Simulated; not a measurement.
Results of a calculation; reference values are marked as such.
Ac, 89 electrons, occupied as [Rn] 6d1 7s2.

Code: a radial shooting solver on a logarithmic mesh with Libxc functionals. Model: scalar-relativistic Kohn-Sham, OLYP, spin-polarised, spherical densities, finite nucleus; open shells are filled with parallel spins first (spin-orbit coupling, left out, can overturn this in heavy ions); Fermi nuclear charge, rms radius 5.6697 fm.

Energy parts (eV):
total: -699331.28
kinetic: 810862.93
electron-nucleus: -1760273.04
Hartree: 262416.15
exchange-correlation: -12337.32

Orbitals (lengths in bohr, moments of r in powers of bohr; r(90%) holds 90 % of the orbital's charge):
| orbital | occ. | eigenvalue (eV) | r(90%) |
|---|---|---|---|
| 1s down | 1 | -106979.2 | 0.0265 |
| 1s up | 1 | -106979.2 | 0.0265 |
| 2s up | 1 | -19761.33 | 0.0939 |
| 2s down | 1 | -19761.32 | 0.0939 |
| 2p up | 3 | -16607.70 | 0.0909 |
| 2p down | 3 | -16607.69 | 0.0909 |
| 3s up | 1 | -4930.240 | 0.228 |
| 3s down | 1 | -4930.235 | 0.228 |
| 3p up | 3 | -4046.449 | 0.237 |
| 3p down | 3 | -4046.444 | 0.237 |
| 3d up | 5 | -3238.445 | 0.223 |
| 3d down | 5 | -3238.437 | 0.223 |
| 4s up | 1 | -1225.535 | 0.483 |
| 4s down | 1 | -1225.526 | 0.483 |
| 4p up | 3 | -936.1833 | 0.524 |
| 4p down | 3 | -936.1749 | 0.524 |
| 4d up | 5 | -631.0958 | 0.558 |
| 4d down | 5 | -631.0855 | 0.558 |
| 4f up | 7 | -302.5946 | 0.589 |
| 4f down | 7 | -302.5830 | 0.589 |
| 5s up | 1 | -263.2114 | 1.01 |
| 5s down | 1 | -263.1763 | 1.01 |
| 5p up | 3 | -175.7505 | 1.15 |
| 5p down | 3 | -175.7206 | 1.15 |
| 5d up | 5 | -80.6090 | 1.40 |
| 5d down | 5 | -80.5928 | 1.40 |
| 6s up | 1 | -40.6612 | 2.27 |
| 6s down | 1 | -40.5594 | 2.26 |
| 6p up | 3 | -20.2568 | 2.85 |
| 6p down | 3 | -19.9572 | 2.82 |
| 7s up | 1 | -3.8238 | 6.30 |
| 7s down | 1 | -3.3567 | 6.64 |
| 6d up | 1 | -2.2511 | 5.47 |
| 6d down | 0 | -1.7028 | 5.92 |
| 7p up | 0 | -1.0849 | 10.5 |
| 7p down | 0 | -0.9550 | 11.0 |

The highest occupied level is 6d up at -2.251 eV. The electron density at the nucleus is 5.313e+06 e/bohr^3 (large components only). For comparison, the ionisation energy in NIST's Atomic Spectra Database is 5.380 eV (measured). In exact Kohn-Sham theory the highest level is minus the ionisation energy, but local and semilocal functionals leave it too shallow, through self-interaction and a potential that decays too fast; potentials with the right tail come closer. The density falls to 0.001 e/bohr^3 at r = 5.51 bohr.

Time and hardware: the run behind this took 0.49 s of wall time on one thread (processor not recorded).
